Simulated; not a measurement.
Values are calculated unless marked as measured or tabulated.
Question: The americium ion Am2+, 93 electrons, occupied as [Xe] 4f14 5d10 5f7 6s1.75 6p6 6d0.25 (fractional occupations, a model configuration). Level of theory: Dirac Kohn-Sham, AM05, spin-unpolarised, spherical densities, point nucleus; open shells are shared between the two j in proportion to 2j + 1 (a radial shooting solver on a logarithmic mesh with Libxc functionals). Some entries of the table are withheld. Estimate them.

orbital  occ.  eigenvalue (hartree)  r(max) (bohr)
1s1/2       2             -4603.430       0.007643
2s1/2       2                   (1)        0.04617
2p1/2       2             -840.3166        0.03266
2p3/2       4             -675.1728        0.04200
3s1/2       2             -222.3918         0.1306
3p1/2       2                   (2)         0.1207
3p3/2       4                   (3)         0.1392
3d3/2       4             -148.7520         0.1067
3d5/2       6             -141.1112         0.1115
4s1/2       2             -58.04403         0.2901
4p1/2       2             -51.78747         0.2858
4p3/2       4             -41.61140         0.3214
4d3/2       4             -31.75770         0.3085
4d5/2       6             -29.90761         0.3186
4f5/2       6             -16.92428         0.2686
4f7/2       8             -16.42874         0.2729
5s1/2       2             -13.44212         0.5973
5p1/2       2             -10.95319         0.6126
5p3/2       4              -8.43898         0.6855
5d3/2       4              -4.81576         0.7346
5d5/2       6              -4.44217         0.7582
6s1/2    1.75              -2.39139          1.266
6p1/2       2                   (4)            (5)
6p3/2       4                   (6)            (7)
5f5/2       3              -0.64003         0.9486
5f7/2       4              -0.59625         0.9684
7s1/2       0              -0.54566          3.069
6d3/2     0.1              -0.51009          2.155
6d5/2    0.15              -0.48315          2.256
7p1/2       0              -0.39881          3.644
7p3/2       0              -0.34680          4.177

Answer: 
(1) 2s1/2 eigenvalue (hartree): -870.7461
(2) 3p1/2 eigenvalue (hartree): -208.6042
(3) 3p3/2 eigenvalue (hartree): -170.2295
(4) 6p1/2 eigenvalue (hartree): -1.66859
(5) 6p1/2 r(max) (bohr): 1.379
(6) 6p3/2 eigenvalue (hartree): -1.26971
(7) 6p3/2 r(max) (bohr): 1.585

Cost: the calculation behind this took 0.41 s of wall time on one thread of Intel Xeon Platinum 8259CL. The host was shared with other jobs.
